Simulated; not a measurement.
Results at the PBE0-D4/def2-TZVP geometry: HOMO energy (ωB97M-V/def2-TZVPP) -8.77 eV; LUMO energy (PBE/def2-TZVPP) -1.71 eV; HOMO energy (PBE0/def2-TZVPP) -6.71 eV.

Question: Which molecule gave them?
A. `OB1C[SiH]1[GeH3]`
B. `C#C[O][GeH2][SiH3]`
C. `[CH2]1[GaH][GaH]1`
D. `CB1O[SiH]1[GeH3]`

Answer: D. The others give `C#C[O][GeH2][SiH3]`: -9.12, -1.72, -6.86; `[CH2]1[GaH][GaH]1`: -7.69, -2.94, -5.76; `OB1C[SiH]1[GeH3]`: -8.45, -2.06, -6.40.

Wall times of runs on species here: PBE0-D4/def2-TZVP vibrational analysis (2 runs), 97 s to 4 min each. They ran on 2 to 4 threads of Arm Neoverse V2 (where recorded). Some shared hosts; development build.
